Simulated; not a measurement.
Bi VIII, 76 electrons, occupied as [Xe] 4f14 5d8.

Calculated with a radial shooting solver on a logarithmic mesh with Libxc functionals: Dirac Kohn-Sham, exchange-only PBE, spin-unpolarised, spherical densities, finite nucleus; open shells fill j = l - 1/2 first; Fermi nuclear charge, rms radius 5.5211 fm.

Energy parts (hartree):
total: -21557.4729
kinetic: 25186.2193
electron-nucleus: -54373.2044
Hartree: 8019.9729
exchange: -390.4608

Orbitals (lengths in bohr, moments of r in powers of bohr):
orbital  occ.  eigenvalue (hartree)       <r^4>  small-component weight
1s1/2       2             -3327.606   3.333e-07                1.00e-01
2s1/2       2             -600.2739  0.00004750                2.32e-02
2p1/2       2             -577.1577  0.00002789                2.34e-02
2p3/2       4             -491.9149  0.00004564                2.05e-02
3s1/2       2             -147.5144    0.001711                7.84e-03
3p1/2       2             -137.0047    0.001478                7.79e-03
3p3/2       4             -117.9179    0.002121                6.95e-03
3d3/2       4             -100.5943    0.001385                6.84e-03
3d5/2       6             -96.54648    0.001542                6.61e-03
4s1/2       2             -36.51204     0.03714                2.72e-03
4p1/2       2             -31.92973     0.03898                2.62e-03
4p3/2       4             -27.22262     0.05496                2.30e-03
4d3/2       4             -19.74409     0.06264                2.09e-03
4d5/2       6             -18.86486     0.06931                2.01e-03
4f5/2       6              -9.15660     0.09939                1.65e-03
4f7/2       8              -8.95408      0.1049                1.62e-03
5s1/2       2              -9.16258      0.8236                7.59e-04
5p1/2       2              -7.55366       1.067                6.76e-04
5p3/2       4              -6.61437       1.521                5.79e-04
5d3/2       4              -4.29566       3.148                4.17e-04
5d5/2       4              -4.16653       3.485                3.97e-04
6s1/2       0              -3.28947       16.72                2.00e-04
6p1/2       0              -2.80920       23.99                1.71e-04
6p3/2       0              -2.60973       31.31                1.54e-04

The highest occupied level is 5d5/2 at -113.38 eV. The electron density at the nucleus is 2.969e+06 e/bohr^3. Summed over all electrons, <r^2> = 26.45 bohr^2, which gives a Langevin (diamagnetic) susceptibility term of -21 x 10^-6 cm^3/mol. For comparison, the ionisation energy in NIST's Atomic Spectra Database is 122 eV (theoretical). In exact Kohn-Sham theory the highest level is minus the ionisation energy, but local and semilocal functionals leave it too shallow, through self-interaction and a potential that decays too fast; potentials with the right tail come closer. The density falls to 0.001 e/bohr^3 at r = 2.64 bohr.

Beside tabulated values, note that spin-unpolarised runs miss the spin-polarisation part of the exchange energy of open shells.

Cost: the run behind this needed 0.14 s on one thread (processor not recorded).
